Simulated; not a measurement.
Reactions of H₅OSbSi, SMILES `[SiH3][O][SbH2]`.

Program: an electronic-structure code. Geometries: PBE0-D4/def2-TZVP. ΔE: electronic, gas phase. CBS: MP2 limit from def2 TZ/QZ plus the TZ coupled-cluster correction, frozen cores. def2 core potentials past Kr. For Br, Sb outer-core shells are correlated without core-valence functions, which leaves a few kJ/mol of doubt a bond. Scalar relativity is left out up to krypton. One conformer a species, not always the lowest.

Question: Order these by ΔE at CCSD(T)/CBS, lowest first. (An estimate is asked.)
A. `[SiH3][O][SbH2]` + `OC(O)(O)O` → `OC(O)(O)O[SiH3]` + `[OH][SbH2]`
B. `[SiH3][O][SbH2]` + `CC[SiH3]` → `CC[SiH2][SbH2]` + silanol
C. `[SiH3][O][SbH2]` + `[OH][Al]([OH])[Br]` → `[OH][Al]([Br])[O][SiH3]` + `[OH][SbH2]`

Answer: B (-0.32 eV), C (-0.09 eV), A (+0.19 eV).

Largest T1 diagnostic: 0.014, for `[OH][SbH2]`.

Wall times of runs on species here: PBE0-D4/def2-TZVP vibrational analysis (7 runs), 22 s to 2.4 min each. They ran on 2 to 4 threads of Arm Neoverse V1 or Arm Neoverse V2 (where recorded). Some shared hosts; development build.
